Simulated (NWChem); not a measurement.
# Al2Cl4F2; SMILES of its parts [F][Al]([Cl])[Cl].[F][Al]([Cl])[Cl]

```xyz
8

Al     0.0000     1.4050     0.0000
Al     0.0000    -1.4050     0.0000
F      0.0000     0.0000     1.1688
Cl     1.8367     2.3722     0.0000
Cl    -1.8367     2.3722     0.0000
F      0.0000     0.0000    -1.1688
Cl     1.8367    -2.3722     0.0000
Cl    -1.8367    -2.3722     0.0000
```
Atoms are numbered in this order, from 1.

Coordinates come from a PBE0/def2-SVP optimisation.

**Question.** Give the principal values of the shielding tensors (ppm) of Al1, F3, Cl4 from BHandHLYP/pcSseg-1, GIAO (NWChem), with their diamagnetic and paramagnetic parts as GIAO splits them.

**Answer.** 
```json
[
 {"atom": "Al1", "σ11": "411.6", "σ22": "443.9", "σ33": "596.5", "isotropic": "484.0", "diamagnetic": "792.8", "paramagnetic": "-308.8"},
 {"atom": "F3", "σ11": "310.1", "σ22": "355.0", "σ33": "356.6", "isotropic": "340.6", "diamagnetic": "472.7", "paramagnetic": "-132.1"},
 {"atom": "Cl4", "σ11": "937.9", "σ22": "946.7", "σ33": "1108.1", "isotropic": "997.6", "diamagnetic": "1148.6", "paramagnetic": "-151.1"}
]
```
